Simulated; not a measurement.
```yaml
crystal:
  periodic: [false, false, false]
  atoms:
    - {symbol: C, position_ang: [0.568846, 1.660854, -0.500511]}
    - {symbol: N, position_ang: [1.073269, 0.366030, -0.105783]}
    - {symbol: C, position_ang: [2.512038, 0.296316, -0.083730]}
    - {symbol: Zr, position_ang: [-0.300284, -1.040833, 0.322522]}
    - {symbol: C, position_ang: [-1.595031, -1.249341, -1.483510]}
    - {symbol: C, position_ang: [-1.624609, -0.192093, 1.906430]}
    - {symbol: F, position_ang: [0.468304, -2.715277, 0.847547]}
    - {symbol: H, position_ang: [0.897723, 1.933032, -1.512854]}
    - {symbol: H, position_ang: [0.897591, 2.451566, 0.187780]}
    - {symbol: H, position_ang: [-0.527867, 1.671789, -0.503535]}
    - {symbol: H, position_ang: [2.940449, 0.506868, -1.073606]}
    - {symbol: H, position_ang: [2.939346, 1.022802, 0.621549]}
    - {symbol: H, position_ang: [2.847006, -0.698998, 0.219485]}
    - {symbol: H, position_ang: [-2.488027, -1.843299, -1.248821]}
    - {symbol: H, position_ang: [-1.937450, -0.282684, -1.870685]}
    - {symbol: H, position_ang: [-1.071369, -1.759965, -2.300687]}
    - {symbol: H, position_ang: [-1.073871, 0.018738, 2.830884]}
    - {symbol: H, position_ang: [-2.094749, 0.746237, 1.587964]}
    - {symbol: H, position_ang: [-2.431314, -0.891760, 2.159560]}
basis:
  gaussian: {orbitals: def2-TZVPP, final_grid: {core_spheres: 5, valence_spheres: 4, degree: 11}}
hamiltonian: {xc: {name: HF}}
correlation: {active_space: {window: {electrons: 3, orbitals: 2}}}
```

```sh
$ dft run in.yaml --threads 2 --pin off --events-out ev --progress --plain --max-ram 32768MiB --backend cuda --devices 0, --max-vram 18GiB
```

Output, abridged:

```
Functional definition: HF
2429 factors; integrals over basis functions are off by at most 1.0e-3 eV
mean field evaluation 1: about -9763.0228 eV, gradient 6.2e1 eV
mean field evaluation 2: about -9763.2703 eV, gradient 6.2e1 eV
mean field evaluation 4: about -9771.7503 eV, gradient 6.6e0 eV
mean field evaluation 8: about -9771.9080 eV, gradient 6.6e-1 eV
mean field evaluation 16: about -9771.9096 eV, gradient 3.1e-6 eV
mean field -9771.90961365 eV, -359.1110546636 hartree, gradient 3.1e-6 eV, S^2 0.000000; 0 other end points of the search recorded, 0 dependent functions left out
reference -9771.90961365 eV, -359.1110546636 hartree; 32, 32 occupied and 378, 378 virtual orbitals, 2429 factors
Error: 3 electrons in 2 orbitals form no window around the highest filled level of the reference
```

What is wrong with this run?

The active space doesn't fit the electrons. The run stopped with an error.

The run that failed lasted 4.5 s of wall time on one NVIDIA H100 GPU, with 2 threads (processor not recorded). The GPU was shared with other jobs. The program was a development build.
